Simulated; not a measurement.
Results of a calculation; reference values are marked as such.
All-electron atom: neutral rutherfordium in [Rn] 5f14 7s2 6d(up 1, down 1) (spins set by hand, not the high-spin state).

Code: a radial shooting solver on a logarithmic mesh with Libxc functionals. Model: scalar-relativistic Kohn-Sham, SCAN, spin-polarised, spherical densities, finite nucleus; meta-GGA in the generalised Kohn-Sham scheme; Fermi nuclear charge, rms radius 5.95 fm (estimated from 0.836 A^(1/3) + 0.57 fm).

Energy parts (eV):
total: -1046728.73
kinetic: 1309268.83
electron-nucleus: -2721723.25
Hartree: 381886.53
exchange-correlation: -16160.84

Orbitals (lengths in bohr, moments of r in powers of bohr):
orbital  occ.  eigenvalue (eV)      <r>
1s          2        -157802.0  0.01124
2s          2        -31051.66  0.04710
2p          6        -24461.72  0.04576
3s          2        -8155.080   0.1221
3p          6        -6369.493   0.1294
3d         10        -5105.177   0.1188
4s          2        -2231.824   0.2614
4p          6        -1650.657   0.2872
4d         10        -1166.483   0.2968
4f         14        -691.0710   0.2852
5s          2        -529.0497   0.5262
5p          6        -341.2261   0.5992
5d         10        -171.6299   0.6863
5f         14         -17.3772   0.9413
6s          2         -76.3027    1.151
6p          6         -33.4988    1.476
6d          2          -2.1990    2.743
7s          2          -6.0579    3.258

The highest occupied level is 6d at -2.199 eV. The density falls to 0.001 e/bohr^3 at r = 4.95 bohr. The electron density at the nucleus is 1.95e+07 e/bohr^3 (large components only).

The calculation behind this took 0.29 s of wall time on one thread (processor not recorded).
